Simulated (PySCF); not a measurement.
The same groups moved round the core (styrene silyl+vinyl). All species are isolated molecules in the gas phase. One relaxed conformer stands for each flexible species; it need not be the lowest. Strings in code marks are SMILES.

The brightest of the four lowest singlets (TDA) from two functionals at the same geometries (B3LYP-D3(BJ)/def2-SVP), both in PySCF: PBE-D3(BJ)/def2-TZVP and B3LYP-D3(BJ)/def2-TZVP. B3LYP has the VWN-RPA correlation part, as in Gaussian. Excitations are Tamm–Dancoff values on a coarser integration grid. The basis has no diffuse functions, so Rydberg states are missing or too high.

| species | PBE-D3(BJ)/def2-TZVP (eV) | B3LYP-D3(BJ)/def2-TZVP (eV) |
|---|---|---|
| `C=C/C([SiH3])=C/c1ccccc1` (C–C–C–Si torsion -10°, C–C–C–C torsion -148°) | 4.24 | 4.48 |
| `C=C/C([SiH3])=C\c1ccccc1` (C–C–C–Si torsion -18°, C–C–C–C torsion 148°) | 4.18 | 4.46 |
| `c1cc(ccc1/C=C/C=C)[SiH3]` (C–C–C–C torsion 180°, C–C–C–C torsion -2°) | 4.15 | 4.33 |
| `C(=C\C=C)/c1cc([SiH3])ccc1` (C–C–C–C torsion -180°, C–C–C–C torsion 1°) | 4.25 | 4.52 |
| `[SiH3]c1cccc(c1)/C=C\C=C` (C–C–C–C torsion -175°, C–C–C–C torsion -146°) | 4.27 | 4.55 |
| `c1cccc([SiH3])c1/C=C/C=C` (C–C–C–C torsion 180°, C–C–C–C torsion -11°) | 4.21 | 4.37 |

Over these rows, drawn at random from the members with no instability flagged (it was tested for open shells, ions and some series alone), PBE minus B3LYP-D3(BJ): mean -0.23 eV, from -0.28 eV to -0.16 eV.
